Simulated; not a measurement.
Values are calculated unless marked as measured or tabulated.
Cs IV, configuration [Kr] 4d10 5s2 5p4 (the NIST ground configuration). Level of theory: Dirac Kohn-Sham, AM05, spin-unpolarised, spherical densities, finite nucleus; open shells are shared between the two j in proportion to 2j + 1; Fermi nuclear charge, rms radius 4.8041 fm (a radial shooting solver on a logarithmic mesh with Libxc functionals).

Normalised radial functions P(r) = r R(r) (large component), r in bohr:

r,5p3/2
0.00291,0.0029
0.003882,0.0050
0.005219,0.0085
0.00696,0.0143
0.009284,0.0236
0.01248,0.0385
0.01665,0.0602
0.0222,0.0902
0.02961,0.1278
0.03982,0.1677
0.0531,0.1927
0.07083,0.1789
0.09523,0.0967
0.127,-0.0528
0.1694,-0.2176
0.2259,-0.2826
0.3038,-0.1342
0.4051,0.1803
0.5404,0.4211
0.7265,0.3118
0.969,-0.1430
1.292,-0.6361
1.724,-0.8422
2.318,-0.6702
3.091,-0.3408
4.123,-0.1055
5.543,-0.0166
7.393,-0.0012

5p3/2: eigenvalue -38.942 eV, 3 radial nodes at r = 0.116, 0.347, 0.896 bohr, <r> = 1.93 bohr, 90 % of the charge inside 2.79 bohr.

Time and hardware: the calculation behind this needed 0.14 s (wall time) on one thread (processor not recorded).
